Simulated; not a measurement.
## Nudged elastic band run: BF₂H₄Si

Input:

```yaml
crystal:
  periodic: [false, false, false]
  atoms:
    - { symbol: B, position_ang: [-0.003999, 0.022417, -1.402271] }
    - { symbol: H, position_ang: [-0.006136, 0.141649, -0.227631] }
    - { symbol: F, position_ang: [1.116927, -0.044649, -2.068161] }
    - { symbol: F, position_ang: [-1.122508, -0.045848, -2.072094] }
    - { symbol: Si, position_ang: [0.008335, -0.022084, 4.697074] }
    - { symbol: H, position_ang: [-0.756467, -1.198543, 5.154746] }
    - { symbol: H, position_ang: [1.404901, -0.083585, 5.170538] }
    - { symbol: H, position_ang: [-0.641054, 1.230642, 5.130001] }
magnetization:
  spin_polarized: true
  initial_magnetization: 1
basis:
  gaussian: { orbitals: "6-31G*" }
hamiltonian:
  xc: hf
neb:
  order_check: false
  images: 5
  f_tol: 0.05
  max_iterations: 60
  final_atoms:
    - { symbol: B, position_ang: [0.00273156, -0.37555145, -1.14204604] }
    - { symbol: H, position_ang: [0.00942838, -0.22232593, 2.08825445] }
    - { symbol: F, position_ang: [1.12190713, 0.28834634, -1.11521753] }
    - { symbol: F, position_ang: [-1.13502659, 0.25565668, -1.10887879] }
    - { symbol: Si, position_ang: [0.00207279, -0.03242833, 3.55276658] }
    - { symbol: H, position_ang: [-0.75970796, -1.12864846, 4.18034684] }
    - { symbol: H, position_ang: [1.38965379, -0.04474219, 4.05219749] }
    - { symbol: H, position_ang: [-0.6310601, 1.25969234, 3.87477898] }
  initial_path:
    images:
      - { positions_ang: [[-0.003999, 0.022417, -1.402271], [-0.006136, 0.141649, -0.227631], [1.116927, -0.044649, -2.068161], [-1.122508, -0.045848, -2.072094], [0.008335, -0.022084, 4.697074], [-0.756467, -1.198543, 5.154746], [1.404901, -0.083585, 5.170538], [-0.641054, 1.230642, 5.130001]] }
      - { positions_ang: [[-0.0027427, 0.01454324, -0.93484711], [-0.00410596, 0.09435275, 0.32824611], [1.12554648, -0.03030863, -1.59882248], [-1.12947684, -0.03112027, -1.60134698], [0.00561642, -0.01440964, 4.19804931], [-0.7520912, -1.18464406, 4.66592088], [1.39491488, -0.07692741, 4.67611447], [-0.63766208, 1.22851303, 4.6488878]] }
      - { positions_ang: [[-0.00148641, 0.00666948, -0.46742322], [-0.00207593, 0.04705649, 0.88412322], [1.13416597, -0.01596827, -1.12948395], [-1.13644569, -0.01639254, -1.13059995], [0.00289784, -0.00673527, 3.69902462], [-0.74771539, -1.17074513, 4.17709576], [1.38492877, -0.07026983, 4.18169094], [-0.63427015, 1.22638406, 4.16777459]] }
      - { positions_ang: [[-0.00023011, -0.00120428, 6.7e-07], [-4.589e-05, -0.00023976, 1.44000033], [1.14278545, -0.0016279, -0.66014543], [-1.14341453, -0.0016648, -0.65985293], [0.00017926, 0.00093909, 3.19999992], [-0.74333959, -1.15684619, 3.68827064], [1.37494265, -0.06361224, 3.6872674], [-0.63087823, 1.22425509, 3.68666139]] }
      - { positions_ang: [[0.00075711, -0.12598667, -0.38068157], [0.0031122, -0.07426848, 1.65608504], [1.13582601, 0.09503018, -0.81183613], [-1.14061855, 0.08410903, -0.80952822], [0.00081044, -0.01018338, 3.31758881], [-0.74879571, -1.14744695, 3.85229604], [1.37984636, -0.05732223, 3.80891077], [-0.63093885, 1.23606751, 3.74936725]] }
      - { positions_ang: [[0.00174434, -0.25076906, -0.7613638], [0.00627029, -0.14829721, 1.87216974], [1.12886657, 0.19168826, -0.96352683], [-1.13782257, 0.16988285, -0.9592035], [0.00144161, -0.02130586, 3.4351777], [-0.75425184, -1.1380477, 4.01632144], [1.38475008, -0.05103221, 3.93055413], [-0.63099948, 1.24787992, 3.81207312]] }
      - { positions_ang: [[0.00273156, -0.37555145, -1.14204604], [0.00942838, -0.22232593, 2.08825445], [1.12190713, 0.28834634, -1.11521753], [-1.13502659, 0.25565668, -1.10887879], [0.00207279, -0.03242833, 3.55276658], [-0.75970796, -1.12864846, 4.18034684], [1.38965379, -0.04474219, 4.05219749], [-0.6310601, 1.25969234, 3.87477898]] }
```

Command:

```bash
$ dft run input.yaml --threads 1 --pin off --max-ram 2048MiB --backend cpu --events-out ev --progress --plain --runs-dir out
```

Output, in part (warnings, iteration lines):

```
NEB end point (image 0): max|allowed force component| = 1.224e-2 eV/Å (the criterion of neb.relax_end_points is 1.000e-2)
NEB end point (image 6): max|allowed force component| = 6.003e-3 eV/Å (the criterion of neb.relax_end_points is 1.000e-2)
NEB iter   1: max|band force component| = 5.356e0 eV/Å  barrier→ = 1.8117 eV  barrier← = 1.0353 eV  Δτ_max = 0.2000 Å  (272 SCF iters)
NEB iter   2: max|band force component| = 4.245e0 eV/Å  barrier→ = 1.2559 eV  barrier← = 0.4795 eV  Δτ_max = 0.2000 Å  (188 SCF iters)
NEB iter   3: max|band force component| = 5.564e0 eV/Å  barrier→ = 1.2547 eV  barrier← = 0.4782 eV  Δτ_max = 0.1030 Å  (183 SCF iters)
NEB iter   4: max|band force component| = 1.265e0 eV/Å  barrier→ = 1.1978 eV  barrier← = 0.4214 eV  Δτ_max = 0.1926 Å  (169 SCF iters)
NEB iter   5: max|band force component| = 1.551e0 eV/Å  barrier→ = 1.1599 eV  barrier← = 0.3835 eV  Δτ_max = 0.2000 Å  (171 SCF iters)
NEB iter   6: max|band force component| = 4.639e0 eV/Å  barrier→ = 1.2197 eV  barrier← = 0.4433 eV  Δτ_max = 0.1064 Å  (174 SCF iters)
NEB iter   7: max|band force component| = 1.254e0 eV/Å  barrier→ = 0.9023 eV  barrier← = 0.1258 eV  Δτ_max = 0.1829 Å  (156 SCF iters)
NEB iter   8: max|band force component| = 2.079e0 eV/Å  barrier→ = 1.0189 eV  barrier← = 0.2425 eV  Δτ_max = 0.0999 Å  (160 SCF iters)
NEB iter   9: max|band force component| = 6.421e-1 eV/Å  barrier→ = 0.9958 eV  barrier← = 0.2193 eV  Δτ_max = 0.2000 Å  (153 SCF iters)
NEB iter  10: max|band force component| = 8.957e-1 eV/Å  barrier→ = 0.8893 eV  barrier← = 0.1129 eV  CI = image 4  Δτ_max = 0.1992 Å  (161 SCF iters)
NEB iter  11: max|band force component| = 6.466e0 eV/Å  barrier→ = 1.0631 eV  barrier← = 0.2867 eV  CI = image 1  Δτ_max = 0.1005 Å  (170 SCF iters)
NEB iter  12: max|band force component| = 4.904e0 eV/Å  barrier→ = 0.8339 eV  barrier← = 0.0575 eV  CI = image 4  Δτ_max = 0.2000 Å  (169 SCF iters)
NEB iter  13: max|band force component| = 3.688e0 eV/Å  barrier→ = 0.9915 eV  barrier← = 0.2150 eV  CI = image 3  Δτ_max = 0.2000 Å  (171 SCF iters)
NEB iter  14: max|band force component| = 3.357e0 eV/Å  barrier→ = 1.0062 eV  barrier← = 0.2298 eV  CI = image 4  Δτ_max = 0.1011 Å  (171 SCF iters)
NEB iter  15: max|band force component| = 1.348e0 eV/Å  barrier→ = 0.8599 eV  barrier← = 0.0834 eV  CI = image 4  Δτ_max = 0.1933 Å  (171 SCF iters)
NEB iter  16: max|band force component| = 1.102e0 eV/Å  barrier→ = 0.8121 eV  barrier← = 0.0357 eV  CI = image 4  Δτ_max = 0.2000 Å  (167 SCF iters)
NEB iter  17: max|band force component| = 1.051e1 eV/Å  barrier→ = 1.8630 eV  barrier← = 1.0865 eV  CI = image 1  Δτ_max = 0.1004 Å  (171 SCF iters)
NEB iter  18: max|band force component| = 6.857e0 eV/Å  barrier→ = 0.8876 eV  barrier← = 0.1111 eV  CI = image 1  Δτ_max = 0.2000 Å  (170 SCF iters)
NEB iter  19: max|band force component| = 4.617e0 eV/Å  barrier→ = 0.9322 eV  barrier← = 0.1557 eV  CI = image 4  Δτ_max = 0.1988 Å  (174 SCF iters)
NEB iter  20: max|band force component| = 1.938e0 eV/Å  barrier→ = 0.8207 eV  barrier← = 0.0442 eV  CI = image 4  Δτ_max = 0.1875 Å  (170 SCF iters)
NEB iter  21: max|band force component| = 1.326e0 eV/Å  barrier→ = 0.8619 eV  barrier← = 0.0854 eV  CI = image 4  Δτ_max = 0.2000 Å  (177 SCF iters)
NEB iter  22: max|band force component| = 6.408e0 eV/Å  barrier→ = 1.4224 eV  barrier← = 0.6460 eV  CI = image 3  Δτ_max = 0.1016 Å  (172 SCF iters)
NEB iter  23: max|band force component| = 3.481e0 eV/Å  barrier→ = 0.8888 eV  barrier← = 0.1123 eV  CI = image 4  Δτ_max = 0.1540 Å  (172 SCF iters)
NEB iter  24: max|band force component| = 5.897e-1 eV/Å  barrier→ = 0.7960 eV  barrier← = 0.0195 eV  CI = image 4  Δτ_max = 0.1286 Å  (170 SCF iters)
NEB iter  25: max|band force component| = 1.246e0 eV/Å  barrier→ = 0.7818 eV  barrier← = 0.0054 eV  CI = image 5  Δτ_max = 0.2000 Å  (166 SCF iters)
NEB iter  26: max|band force component| = 1.710e0 eV/Å  barrier→ = 0.8790 eV  barrier← = 0.1025 eV  CI = image 4  Δτ_max = 0.1979 Å  (151 SCF iters)
NEB iter  27: max|band force component| = 2.948e0 eV/Å  barrier→ = 0.8090 eV  barrier← = 0.0325 eV  CI = image 4  Δτ_max = 0.0991 Å  (164 SCF iters)
NEB iter  28: max|band force component| = 8.682e-1 eV/Å  barrier→ = 0.8090 eV  barrier← = 0.0326 eV  CI = image 4  Δτ_max = 0.1977 Å  (161 SCF iters)
NEB iter  29: max|band force component| = 1.869e0 eV/Å  barrier→ = 0.8332 eV  barrier← = 0.0568 eV  CI = image 4  Δτ_max = 0.1004 Å  (164 SCF iters)
NEB iter  30: max|band force component| = 1.083e0 eV/Å  barrier→ = 0.8104 eV  barrier← = 0.0339 eV  CI = image 4  Δτ_max = 0.1002 Å  (173 SCF iters)
NEB iter  31: max|band force component| = 1.470e0 eV/Å  barrier→ = 0.7939 eV  barrier← = 0.0174 eV  CI = image 4  Δτ_max = 0.0504 Å  (174 SCF iters)
NEB iter  32: max|band force component| = 3.705e0 eV/Å  barrier→ = 0.9319 eV  barrier← = 0.1554 eV  CI = image 3  Δτ_max = 0.0503 Å  (176 SCF iters)
NEB iter  33: max|band force component| = 3.226e0 eV/Å  barrier→ = 0.8662 eV  barrier← = 0.0897 eV  CI = image 3  Δτ_max = 0.1004 Å  (167 SCF iters)
NEB iter  34: max|band force component| = 1.263e0 eV/Å  barrier→ = 0.8092 eV  barrier← = 0.0327 eV  CI = image 4  Δτ_max = 0.1733 Å  (171 SCF iters)
NEB iter  35: max|band force component| = 3.436e0 eV/Å  barrier→ = 1.1942 eV  barrier← = 0.4177 eV  CI = image 3  Δτ_max = 0.2000 Å  (173 SCF iters)
NEB iter  36: max|band force component| = 3.935e0 eV/Å  barrier→ = 1.1564 eV  barrier← = 0.3800 eV  CI = image 3  Δτ_max = 0.2000 Å  (177 SCF iters)
NEB iter  37: max|band force component| = 4.198e0 eV/Å  barrier→ = 1.0396 eV  barrier← = 0.2631 eV  CI = image 3  Δτ_max = 0.1020 Å  (175 SCF iters)
NEB iter  38: max|band force component| = 1.936e0 eV/Å  barrier→ = 1.3480 eV  barrier← = 0.5715 eV  CI = image 3  Δτ_max = 0.2000 Å  (173 SCF iters)
NEB iter  39: max|band force component| = 8.324e-1 eV/Å  barrier→ = 1.5683 eV  barrier← = 0.7918 eV  CI = image 3  Δτ_max = 0.1961 Å  (175 SCF iters)
NEB iter  40: max|band force component| = 4.876e0 eV/Å  barrier→ = 1.5862 eV  barrier← = 0.8098 eV  CI = image 3  Δτ_max = 0.1017 Å  (176 SCF iters)
NEB iter  41: max|band force component| = 1.596e0 eV/Å  barrier→ = 1.5680 eV  barrier← = 0.7915 eV  CI = image 3  Δτ_max = 0.1001 Å  (179 SCF iters)
NEB iter  42: max|band force component| = 1.242e0 eV/Å  barrier→ = 1.5652 eV  barrier← = 0.7888 eV  CI = image 3  Δτ_max = 0.0497 Å  (178 SCF iters)
NEB iter  43: max|band force component| = 2.295e-1 eV/Å  barrier→ = 1.5605 eV  barrier← = 0.7841 eV  CI = image 3  Δτ_max = 0.0613 Å  (172 SCF iters)
NEB iter  44: max|band force component| = 1.388e-1 eV/Å  barrier→ = 1.5549 eV  barrier← = 0.7785 eV  CI = image 3  Δτ_max = 0.0989 Å  (172 SCF iters)
NEB iter  45: max|band force component| = 4.082e-1 eV/Å  barrier→ = 1.5508 eV  barrier← = 0.7744 eV  CI = image 3  Δτ_max = 0.0498 Å  (177 SCF iters)
NEB iter  46: max|band force component| = 7.319e-1 eV/Å  barrier→ = 1.5478 eV  barrier← = 0.7713 eV  CI = image 3  Δτ_max = 0.0249 Å  (178 SCF iters)
NEB iter  47: max|band force component| = 2.266e-1 eV/Å  barrier→ = 1.5459 eV  barrier← = 0.7694 eV  CI = image 3  Δτ_max = 0.0498 Å  (161 SCF iters)
NEB iter  48: max|band force component| = 1.301e-1 eV/Å  barrier→ = 1.5444 eV  barrier← = 0.7679 eV  CI = image 3  Δτ_max = 0.0497 Å  (174 SCF iters)
NEB iter  49: max|band force component| = 1.359e-1 eV/Å  barrier→ = 1.5433 eV  barrier← = 0.7668 eV  CI = image 3  Δτ_max = 0.0248 Å  (169 SCF iters)
NEB iter  50: max|band force component| = 1.150e-1 eV/Å  barrier→ = 1.5424 eV  barrier← = 0.7659 eV  CI = image 3  Δτ_max = 0.0248 Å  (152 SCF iters)
NEB iter  51: max|band force component| = 2.100e-1 eV/Å  barrier→ = 1.5420 eV  barrier← = 0.7656 eV  CI = image 3  Δτ_max = 0.0124 Å  (155 SCF iters)
NEB iter  52: max|band force component| = 2.562e-1 eV/Å  barrier→ = 1.5417 eV  barrier← = 0.7653 eV  CI = image 3  Δτ_max = 0.0062 Å  (155 SCF iters)
NEB iter  53: max|band force component| = 1.396e-1 eV/Å  barrier→ = 1.5416 eV  barrier← = 0.7652 eV  CI = image 3  Δτ_max = 0.0124 Å  (143 SCF iters)
NEB iter  54: max|band force component| = 1.117e-1 eV/Å  barrier→ = 1.5415 eV  barrier← = 0.7650 eV  CI = image 3  Δτ_max = 0.0062 Å  (152 SCF iters)
NEB iter  55: max|band force component| = 8.356e-2 eV/Å  barrier→ = 1.5415 eV  barrier← = 0.7650 eV  CI = image 3  Δτ_max = 0.0062 Å  (144 SCF iters)
NEB iter  56: max|band force component| = 8.758e-2 eV/Å  barrier→ = 1.5414 eV  barrier← = 0.7649 eV  CI = image 3  Δτ_max = 0.0124 Å  (141 SCF iters)
NEB iter  57: max|band force component| = 9.539e-2 eV/Å  barrier→ = 1.5413 eV  barrier← = 0.7649 eV  CI = image 3  Δτ_max = 0.0248 Å  (142 SCF iters)
NEB iter  58: max|band force component| = 1.089e-1 eV/Å  barrier→ = 1.5413 eV  barrier← = 0.7648 eV  CI = image 3  Δτ_max = 0.0248 Å  (155 SCF iters)
NEB iter  59: max|band force component| = 1.163e-1 eV/Å  barrier→ = 1.5412 eV  barrier← = 0.7648 eV  CI = image 3  Δτ_max = 0.0248 Å  (157 SCF iters)
NEB iter  60: max|band force component| = 1.232e-1 eV/Å  barrier→ = 1.5412 eV  barrier← = 0.7647 eV  CI = image 3  Δτ_max = 0.0248 Å  (151 SCF iters)
Error: NEB band did not converge after 60 iterations: max|band force component| = 1.23e-1 eV/Å (threshold 5.0e-2); raise `neb.max_iterations` in a new run, which can start from the last band evaluated (`neb.initial_path`, with `crystal.atoms` and `neb.final_atoms` set to its first and last images), …
```

It did not converge within its limit. The band didn't meet its force threshold, so its energies are provisional: the largest band force was still 0.12 eV/Å, and over the last iterations the top stayed at 1.54 eV.

Final band (atoms are numbered from 1 in the order of the input):

| image | path coordinate (Å) | energy (kJ/mol) | B1–H2 (Å) | H2–Si5 (Å) |
| --- | --- | --- | --- | --- |
| 0 | 0.00 | 0.0 | 1.18 | 4.93 |
| 1 | 1.52 | 0.4 | 1.18 | 3.99 |
| 2 | 3.03 | 9.9 | 1.18 | 2.95 |
| 3 | 4.55 | 148.7 | 1.54 | 1.72 |
| 4 | 5.57 | 79.1 | 2.49 | 1.47 |
| 5 | 6.59 | 80.6 | 2.39 | 1.47 |
| 6 | 7.60 | 74.9 | 3.23 | 1.48 |

Run time: 4.1 min on 1 thread of Arm Neoverse V2, with other jobs on the host, peak memory 0.15 GiB.
